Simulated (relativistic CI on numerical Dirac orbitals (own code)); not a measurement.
**Sensitivity of the levels of Rg⁵³⁺ to α and to the nuclear radius**

Calculated at this level of theory: Dirac-Coulomb-Breit CI, separate exchange-only KLI orbitals for each configuration, derivatives by finite differences, unscaled Slater integrals, QED left out (own radial code, finite nucleus).

CI space (outside the closed core [Ar] 3d10 4s2): 4p6.4d10.4f12, 4p6.4d9.4f13, 4p6.4d10.4f11.5s, 4p6.4d8.4f14, 4p6.4d10.4f10.5s2, 4p5.4d10.4f13, 4p6.4d10.4f11.5p, 4p6.4d10.4f11.5d. Levels of other configurations are missing.

With x = (α/α₀)² − 1 an excitation energy changes as ω = ω₀ + qx; K = 2q/ω₀ is the relative enhancement. Terms are leading LS components, so labels can repeat. The field-shift factor is F = δν/δ⟨r²⟩ for the transition from the lowest level.

Lowest level 4p6.4d10.4f12 3H_6.

```tsv
Level	ω₀ (cm⁻¹)	q (cm⁻¹)	K	F (GHz/fm²)
4p6.4d10.4f12 3F_4	16328	-416.7	-0.051	0.766
4p6.4d10.4f12 1D_2	83008	3617	0.0871	6.62
4p6.4d10.4f12 3P_0	191678	11310	0.118	17.5
4p6.4d10.4f12 3H_5	284553	268500	1.89	102
4p6.4d10.4f12 1G_4	306199	269600	1.76	104
4p6.4d10.4f12 3F_3	312349	271200	1.74	104
4p6.4d10.4f12 3P_2	370924	272300	1.47	109
4p6.4d10.4f12 1I_6	383055	261000	1.36	107
4p6.4d10.4f12 3P_1	410735	274100	1.33	112
4p6.4d10.4f12 3H_4	588276	538900	1.83	206
4p6.4d10.4f12 3F_2	644540	537900	1.67	209
4p6.4d10.4f12 1S_0	781796	535600	1.37	220
4p6.4d10.4f11.5s 5I°_8	3502016	-5.184e+06	-2.96	33800
4p6.4d10.4f11.5s 3I°_7	3526567	-5.168e+06	-2.93	33700
4p6.4d10.4f11.5s 3G°_5	3556918	-5.181e+06	-2.91	33800
4p6.4d10.4f11.5s 3F°_4	3570951	-5.171e+06	-2.9	33700
4p6.4d10.4f11.5s 3H°_6	3577125	-5.179e+06	-2.9	33800
4p6.4d10.4f11.5s 3G°_5	3593481	-5.167e+06	-2.88	33700
4p6.4d10.4f11.5s 3P°_2	3595178	-5.175e+06	-2.88	33700
4p6.4d10.4f11.5s 3D°_1	3601648	-5.172e+06	-2.87	33700
4p6.4d10.4f11.5s 3D°_3	3655671	-5.17e+06	-2.83	33700
4p6.4d10.4f11.5s 3D°_2	3664640	-5.164e+06	-2.82	33700
4p6.4d10.4f11.5s 3F°_4	3690151	-5.166e+06	-2.8	33800
```

At this charge energies of transitions that change n are usually good to better than 1 %, and those within a shell (Δn = 0) to a few per cent.
